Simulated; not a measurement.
Steps of a relaxation of `BC1BOCO1` with RKS PBE-D4/def2-SVP.

```sh
$ dft run in.yaml --threads 4 --pin off --events-out ev --progress --plain --max-ram 10444MiB
```

```yaml
crystal:
  periodic: [false, false, false]
  atoms:
    - {symbol: B, position_ang: [-1.792700, 0.557100, -0.311800]}
    - {symbol: C, position_ang: [-0.343400, 0.587100, 0.198100]}
    - {symbol: B, position_ang: [0.612300, 0.393800, -0.995300]}
    - {symbol: O, position_ang: [1.308700, -0.906700, -0.824900]}
    - {symbol: C, position_ang: [1.041000, -1.174700, 0.532200]}
    - {symbol: O, position_ang: [-0.125000, -0.500600, 1.029100]}
    - {symbol: H, position_ang: [-2.187100, 1.470600, -1.031800]}
    - {symbol: H, position_ang: [-2.551700, -0.240000, -0.018200]}
    - {symbol: H, position_ang: [-0.112300, 1.545100, 0.791600]}
    - {symbol: H, position_ang: [1.364800, 1.299500, -1.206900]}
    - {symbol: H, position_ang: [1.918000, -0.833100, 1.153500]}
    - {symbol: H, position_ang: [0.944400, -2.253200, 0.718500]}
basis:
  gaussian: {orbitals: def2-SVP}
hamiltonian: {xc: pbe, dispersion: d4}
relax: {f_tol: 0.03, max_steps: 200}
```

Positions (Å) and forces (eV/Å) along the path, 9 of 9 steps:

```xyz
12
step=1 energy=-7601.7321 eV
B    -1.793    0.557   -0.312    0.397    2.662   -0.903
C    -0.343    0.587    0.198   -1.501    0.679    0.652
B     0.612    0.394   -0.995    3.366   -1.485    1.461
O     1.309   -0.907   -0.825   -2.108    2.695   -0.287
C     1.041   -1.175    0.532    0.374   -0.388    1.547
O    -0.125   -0.501    1.029    1.021   -2.236    0.248
H    -2.187    1.471   -1.032    0.078   -0.107    0.026
H    -2.552   -0.240   -0.018   -1.124   -1.650    0.477
H    -0.112    1.545    0.792   -0.089   -0.200   -1.009
H     1.365    1.300   -1.207   -0.195    0.466   -1.843
H     1.918   -0.833    1.153    0.063    0.022   -0.284
H     0.944   -2.253    0.719   -0.282   -0.457   -0.083
12
step=2 energy=-7602.6899 eV
B    -1.817    0.610   -0.304    0.196    0.696   -0.446
C    -0.370    0.566    0.239   -0.448    0.512    0.224
B     0.698    0.435   -0.894    1.952   -0.880    0.096
O     1.274   -0.877   -0.791   -0.712    2.147    0.008
C     1.057   -1.206    0.571   -0.284   -0.118    0.753
O    -0.123   -0.563    1.054    0.395   -0.990    0.125
H    -2.189    1.499   -1.051    0.061    0.103    0.121
H    -2.570   -0.271   -0.043   -0.364   -0.493    0.144
H    -0.127    1.541    0.770   -0.048   -0.136   -0.235
H     1.360    1.355   -1.393   -0.754   -0.528   -0.607
H     1.942   -0.849    1.163    0.037   -0.114   -0.090
H     0.942   -2.296    0.713   -0.031   -0.200   -0.093
12
step=3 energy=-7603.0327 eV
B    -1.809    0.629   -0.330    0.010    0.015    0.175
C    -0.376    0.555    0.260   -0.012    0.252   -0.116
B     0.754    0.448   -0.842    0.638    0.290   -0.863
O     1.323   -0.804   -0.738    0.113    0.783    0.235
C     1.063   -1.219    0.605   -0.409   -0.107    0.442
O    -0.135   -0.611    1.059    0.210   -0.321   -0.044
H    -2.178    1.550   -1.031    0.085    0.091    0.020
H    -2.579   -0.274   -0.055    0.012    0.019   -0.127
H    -0.136    1.530    0.774   -0.050   -0.058    0.132
H     1.267    1.343   -1.565   -0.696   -0.810    0.219
H     1.939   -0.881    1.216    0.025   -0.163    0.055
H     0.944   -2.322    0.680    0.074    0.010   -0.129
12
step=4 energy=-7603.2347 eV
B    -1.793    0.639   -0.326   -0.058   -0.006    0.117
C    -0.361    0.559    0.259   -0.287    0.259    0.019
B     0.744    0.447   -0.870    0.475    0.129   -0.348
O     1.408   -0.730   -0.663    0.033    0.360    0.144
C     1.065   -1.218    0.651   -0.075    0.026   -0.076
O    -0.128   -0.607    1.069    0.088   -0.106   -0.103
H    -2.179    1.613   -0.942    0.099    0.059    0.000
H    -2.541   -0.305   -0.155    0.000    0.022   -0.087
H    -0.123    1.532    0.780    0.024   -0.088    0.059
H     1.135    1.278   -1.700   -0.404   -0.555    0.192
H     1.925   -0.939    1.310    0.016   -0.179    0.074
H     0.925   -2.323    0.621    0.090    0.079    0.008
12
step=5 energy=-7603.3351 eV
B    -1.817    0.689   -0.323    0.098   -0.144    0.123
C    -0.394    0.502    0.249   -0.026    0.247    0.014
B     0.725    0.409   -0.883    0.142    0.121   -0.205
O     1.490   -0.683   -0.614   -0.121    0.232    0.106
C     1.101   -1.205    0.673    0.003   -0.025    0.042
O    -0.165   -0.693    1.011    0.167   -0.338   -0.160
H    -2.109    1.731   -0.872    0.009    0.064   -0.011
H    -2.620   -0.219   -0.234   -0.051    0.025   -0.066
H    -0.105    1.438    0.817    0.008   -0.031   -0.050
H     1.001    1.165   -1.797   -0.137   -0.189    0.062
H     1.888   -0.871    1.396    0.018   -0.104    0.028
H     1.082   -2.319    0.612   -0.111    0.141    0.118
12
step=6 energy=-7603.3581 eV
B    -1.809    0.707   -0.311   -0.077    0.056   -0.020
C    -0.393    0.488    0.246   -0.227   -0.128   -0.044
B     0.716    0.401   -0.904   -0.035   -0.165    0.102
O     1.538   -0.627   -0.564    0.045   -0.005   -0.095
C     1.117   -1.190    0.695   -0.201    0.010   -0.097
O    -0.193   -0.755    0.951    0.324    0.072   -0.055
H    -2.099    1.805   -0.748    0.022    0.001   -0.036
H    -2.620   -0.198   -0.346    0.010    0.002   -0.013
H    -0.063    1.396    0.821    0.053    0.043    0.166
H     0.899    1.066   -1.895    0.058    0.030    0.002
H     1.848   -0.849    1.468    0.049    0.042    0.041
H     1.138   -2.300    0.620   -0.020    0.043    0.050
12
step=7 energy=-7603.3669 eV
B    -1.817    0.709   -0.315    0.018    0.001    0.019
C    -0.404    0.480    0.252    0.024   -0.002   -0.003
B     0.708    0.393   -0.901   -0.023   -0.033    0.020
O     1.527   -0.642   -0.582   -0.013    0.028   -0.035
C     1.121   -1.190    0.690   -0.053    0.027   -0.004
O    -0.181   -0.757    0.956    0.017   -0.007    0.001
H    -2.082    1.807   -0.768    0.005   -0.015   -0.011
H    -2.635   -0.189   -0.349   -0.005    0.006   -0.017
H    -0.070    1.385    0.839    0.004   -0.008    0.024
H     0.906    1.079   -1.876    0.011   -0.001   -0.005
H     1.864   -0.832    1.447    0.006    0.013    0.006
H     1.141   -2.299    0.640    0.009   -0.011    0.005
12
step=8 energy=-7603.3678 eV
B    -1.815    0.712   -0.313    0.037   -0.005   -0.012
C    -0.404    0.475    0.257   -0.048    0.009    0.007
B     0.701    0.389   -0.903   -0.003    0.010    0.020
O     1.519   -0.647   -0.590   -0.003   -0.001   -0.008
C     1.120   -1.188    0.689   -0.019   -0.028   -0.002
O    -0.186   -0.769    0.950    0.044    0.006   -0.007
H    -2.069    1.810   -0.774   -0.002    0.000    0.010
H    -2.639   -0.179   -0.356   -0.001    0.002   -0.004
H    -0.066    1.371    0.855    0.006   -0.005   -0.001
H     0.899    1.080   -1.874   -0.003   -0.012   -0.007
H     1.860   -0.811    1.441   -0.007    0.016    0.005
H     1.156   -2.298    0.653    0.000    0.007   -0.002
12
step=9 energy=-7603.3682 eV
B    -1.812    0.714   -0.317    0.002    0.009    0.028
C    -0.406    0.472    0.261   -0.011    0.013    0.015
B     0.697    0.387   -0.902   -0.017    0.004   -0.024
O     1.515   -0.651   -0.594    0.009   -0.003    0.007
C     1.120   -1.187    0.689    0.018   -0.025    0.008
O    -0.187   -0.777    0.947   -0.002    0.012   -0.002
H    -2.062    1.818   -0.763    0.004   -0.007   -0.004
H    -2.639   -0.174   -0.373    0.011   -0.002   -0.014
H    -0.064    1.363    0.865   -0.003   -0.009   -0.013
H     0.889    1.073   -1.879    0.002   -0.002    0.005
H     1.858   -0.797    1.438   -0.014   -0.001   -0.003
H     1.166   -2.297    0.662    0.000    0.013   -0.005
```

Run time 13 s (4 threads of an Arm Neoverse V1 on a shared host); peak host memory 0.15 GiB.
